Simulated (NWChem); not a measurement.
Ionisation of trimethylarsine (C$_{3}$H$_{9}$As)

```xyz
13

C     -0.9559    -0.3152     1.4871
As     0.1089     0.4654     0.0000
C     -0.9559    -0.3152    -1.4871
C      1.5536    -0.9013     0.0000
H     -1.1274    -1.4015     1.3441
H     -1.9344     0.2014     1.5479
H     -0.4215    -0.1550     2.4446
H     -1.1274    -1.4015    -1.3441
H     -0.4215    -0.1550    -2.4446
H     -1.9344     0.2014    -1.5479
H      1.1454    -1.9325     0.0000
H      2.1891    -0.7628    -0.8972
H      2.1891    -0.7628     0.8972
```
Charge 0, spin multiplicity 1.

The numbers come from NWChem runs, not from measurements. The geometry was optimised at PBE/def2-SVP, held to Cs symmetry and with no frequency check, so it may be a saddle point.

Basis set: def2-TZVP. The species with one electron less has spin multiplicity 2 and keeps the geometry of the parent. Δ marks differences of total energies (open shells unrestricted). −ε marks an orbital energy of the parent. That orbital need not have the symmetry of the hole or added electron in the Δ rows.

The Hamiltonian is non-relativistic. B3LYP has NWChem's definition, with VWN1-RPA local correlation. The stability of the SCF solutions was not checked.

Problem. For the first vertical ionisation energy, ΔB3LYP gives 8.66 eV and −ε(HOMO) of PBE gives 5.47 eV. What do ΔM06-2X, ΔPBE0, G0W0@PBE0 give?

Solution. ΔM06-2X: 8.54 eV; ΔPBE0: 8.57 eV; G0W0@PBE0: 8.37 eV.
